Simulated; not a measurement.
Relaxations of different proposals for one formula. CH4Cl2Si, drawn as [SiH3]C(Cl)Cl. Multiplicity 1 throughout.

Atoms are numbered as in this geometry, which each start damages in one way:

```xyz
8

Si    -0.9308    -0.1754    -0.0118
C      0.9030     0.1489    -0.1416
Cl     1.7866    -1.0403     0.8415
Cl     1.2588     1.7877     0.4490
H     -1.3524    -0.0592     1.3922
H     -1.2241    -1.5304    -0.5017
H     -1.6604     0.8078    -0.8262
H      1.2193     0.0608    -1.2013
```
Charge 0, spin multiplicity 1.

The numbers are results of PBE0/def2-TZVP, restricted as run, not measurements.

```csv
,start,first stationary point,final structure,point group,ΔE (kcal/mol)
A,H8 moved onto Si1,minimum,same bonds,Cs,0.0
B,bond C2-H8 stretched by 0.9 A,minimum,same bonds,Cs,0.0
C,H7 moved onto C2,minimum of the loosely bound pieces,"complex of CH2Cl2 + H2Si (closest contact H···H 2.2 Å), ClCCl.[SiH2]",C1,54.4
```

ΔE is the electronic energy of the final structure above the lowest one found. Bonds are judged by distance (1.2 times the sum of covalent radii, 1.32 for bridging hydrogen, 1.5 where pieces are held stiffly; atoms across a flat four-ring of two O, N, S or halogen bridges, and doubly bridged s-block atoms, are not joined). A few starts can't show that the lowest structure is among them.
C: Distances between the pieces and their soft modes are only loosely converged.
